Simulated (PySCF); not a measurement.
Several structures and their simulated spectra, in scrambled order.

A. `C(=C)([SiH2]N)C(=O)CC(N)=O`
B. `C/C(C=O)=N/CO[SiH3]`
C. `C(CO[SiH3])([SiH3])[SiH3]`
D. `N1[C@H](C)[SiH2]C=C(C)C1`

Spectrum 1. 1H NMR (300 MHz, computed): δ 10.43 (s, 1H), 5.58 (s, 2H), 4.84 (s, 3H), 2.13 (s, 3H). 13C{1H} NMR (computed): δ 202.9 (CH), 171.4 (C), 85.0 (CH2), 23.2 (CH3).

Spectrum 2. 1H NMR (300 MHz, computed): δ 5.82 (m, 1H), 4.14 (m, 1H), 3.97 (m, 1H), 3.45 (m, 1H), 3.35 (m, 1H), 2.31 (m, 1H), 1.89 (s, 3H), 1.35 (d, 3H), -0.05 (br s, 1H). 13C{1H} NMR (computed): δ 170.4 (C), 118.5 (CH), 57.7 (CH2), 41.9 (CH), 29.2 (CH3), 22.8 (CH3).

Spectrum 3. 1H NMR (300 MHz, computed): δ 7.19 (br s, 1H), 6.62 (br s, 1H), 6.60 (br, 1H), 5.14 (s, 2H), 4.40 (br, 1H), 3.66 (s, 2H), 0.45 (br s, 2H). 13C{1H} NMR (computed): δ 214.3 (C), 168.2 (C), 159.4 (C), 146.8 (CH2), 56.5 (CH2).

Spectrum 4. 1H NMR (300 MHz, computed): δ 4.88 (s, 3H), 3.87 (d, 6H), 3.85 (d, 2H), 1.12 (m, 1H). 13C{1H} NMR (computed): δ 68.2 (CH2), 9.1 (CH).

One conformer, no solvent model, fast rotation and ring inversion assumed for equivalent nuclei, no relativistic terms. Shieldings: GIAO PBE0/pcSseg-1; structure optimised with GFN2-xTB; PySCF.

Scale: TMS for 1H (σref 31.72) and 13C (σref 186.93) (reference shieldings calculated alike). Where no couplings were computed, multiplicities follow the n + 1 count of equivalent neighbours, and m marks all less simple cases (inequivalent or close neighbours, rings, F or P nearby). Acid and N–H amide carbonyl carbons lie up to 10 ppm further downfield in solution (hydrogen bonding). Shifts are as computed. Against solution values, carbons near 30 ppm lie about +3 ppm off and those near 130 ppm about +5 ppm. Of 1309 compounds with measured shifts, 239 miss one by over three times the rms of a fit or turn the order of signals round; such compounds aren't used in these exercises. Groups on amide-type nitrogens are kept apart (slow C–N rotation). OH and NH positions are gas-phase values without hydrogen bonding to other molecules.

Q: Which spectrum belongs to which compound?

A: 1–B, 2–D, 3–A, 4–C.

- Spectrum 1 (B): 4 13C signals; δC 202.9 is an aldehyde carbonyl carbon; δC 85.0 is an sp3 CH2 bonded to N and O.
- Spectrum 2 (D): 6 13C signals; δC 118.5 is an alkene CH; δC 57.7 is an allylic sp3 CH2 bonded to N.
- Spectrum 3 (A): 5 13C signals; δC 214.3 is a ketone carbonyl carbon; δC 168.2 is an amide carbonyl carbon.
- Spectrum 4 (C): 2 13C signals; δC 68.2 is an sp3 CH2 bonded to O; δC 9.1 is an sp3 CH bonded to 2 Si.

Timing: 4 timed runs behind this (PBE0/pcSseg-1 NMR shielding; inputs of 17 to 21 atoms) took 52 to 75 s of wall time each, on one thread of Arm Neoverse N1 or Arm Neoverse V2. The hosts were shared, so the times are rough.
